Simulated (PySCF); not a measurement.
## Ionisation energy of Rf⁸⁶⁺ by level of theory

Rf⁸⁶⁺ [Ar] → Rf⁸⁷⁺ [Ne] 3s2 3p5 [3p1/2^2 3p3/2^3, M_J = 3/2], as a difference of total energies. All numbers are calculated (PySCF 2.14, the two-component X2C-1e Hamiltonian, in an even-tempered Gaussian basis (17 s from 38 bohr⁻², ratio 2.4; 15 p from 50 bohr⁻², ratio 2.4; 4 d from 170 bohr⁻², ratio 2.6; 4 f from 260 bohr⁻², ratio 2.6)). Correlated levels: 1s2 frozen; the 50 highest virtual spinors dropped. "Screened" scales the spin-orbit matrix elements by Boettger's factors to mimic the two-electron term; Breit and QED terms are absent.

| method | ionisation energy (eV) |
| --- | --- |
| GHF (spin-free) | 13503.6 |
| GMP2 (spin-free) | 13504.9 |
| GHF (screened spin-orbit) | 13017.5 |
| GMP2 (screened spin-orbit) | 13018.9 |

Breit and QED terms and the two-electron picture change are absent.

The spin-free rows lack the spin-orbit shift.

For comparison: 13010 ± 240 eV (theoretical estimate listed by NIST; NIST Atomic Spectra Database, ionization energies).
